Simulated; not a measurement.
Results of a calculation; reference values are marked as such.
Species: F2+. Configuration: [He] 2s2 2p2 3p1 (not the ground configuration).

Level of theory: scalar-relativistic Kohn-Sham, RPBE, spin-polarised, spherical densities, finite nucleus; open shells are filled with parallel spins first; Fermi nuclear charge, rms radius 2.8976 fm (a radial shooting solver on a logarithmic mesh with Libxc functionals).

Energy parts (eV):
total: -2620.993
kinetic: 2621.519
electron-nucleus: -5925.206
Hartree: 922.460
exchange-correlation: -239.765

Orbitals (lengths in bohr, moments of r in powers of bohr; r(max) is where P^2 peaks):
\begin{tabular}{lrrr}
orbital & occ. & eigenvalue (eV) & r(max) \\ \hline
1s up & 1 & -730.6368 & 0.1143 \\
1s down & 1 & -728.4439 & 0.1142 \\
2s up & 1 & -82.8598 & 0.7153 \\
2s down & 1 & -77.0100 & 0.7245 \\
2p up & 2 & -64.3619 & 0.6231 \\
2p down & 0 & -58.1627 & 0.6384 \\
3s up & 0 & -20.4121 & 2.433 \\
3p up & 1 & -16.4378 & 2.608 \\
3d up & 0 & -11.5515 & 2.691 \\
\end{tabular}

The highest occupied level is 3p up at -16.438 eV. The configuration is held as typed, so some empty levels lie below it. Spin moment in Bohr magnetons: 3.

Time and hardware: the calculation behind this needed 0.13 s of wall time on one thread (processor not recorded).
